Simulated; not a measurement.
Basis sets compared for GaH2(NCS) (CH2GaNS). The state is a singlet with charge 0. Geometry PBE0-D4/def2-SVP. The program on 4 threads of Intel Xeon Platinum 8488C on a shared host; times are rough, and most runs start from earlier orbitals.

```xyz
6

Ga    1.200   -0.357    0.543
H     1.951   -1.480   -0.227
H     1.593    0.422    1.830
N    -0.417    0.129   -0.188
C    -1.469    0.439   -0.665
S    -2.858    0.847   -1.294
```

The 6-31G sets use Cartesian d functions. B3LYP takes the VWN-RPA correlation.

Binding counts from free atoms (Ga doublet, H doublet, N quartet, C triplet, S triplet) in the same basis, without a counterpoise term.

| level | functions | energy (Eh) | HOMO (eV) | LUMO (eV) | binding per atom (eV) | wall time |
| --- | --- | --- | --- | --- | --- | --- |
| HF/STO-3G | 39 | -2386.3553 | -5.75 | 3.84 | – | 0.15 s |
| HF/6-31G | 64 | -2413.8547 | -9.55 | 0.37 | 1.94 | 0.3 s |
| PBE-D4/def2-SVP | 88 | -2416.1083 | -5.93 | -2.91 | 3.74 | 0.4 s |
| B3LYP-D4/6-31G | 64 | -2416.7771 | -6.83 | -2.48 | 3.35 | 0.5 s |
| PBE0-D4/def2-SVP | 88 | -2416.1765 | -7.04 | -2.18 | 3.60 | 0.65 s |

Task: Estimate the rows for PBE-D4/def2-TZVP (with forces), B3LYP-D4/def2-TZVP, PBE0-D4/def2-TZVP.

Result: 
```
                         level  functions  energy (Eh)  HOMO (eV)  LUMO (eV)  binding per atom (eV)  wall time
PBE-D4/def2-TZVP (with forces)        159   -2416.5995      -6.03      -2.99                   3.71      1.1 s
            B3LYP-D4/def2-TZVP        159   -2417.2451      -6.89      -2.49                   3.55        1 s
             PBE0-D4/def2-TZVP        159   -2416.6655      -7.12      -2.24                   3.58      1.1 s
```
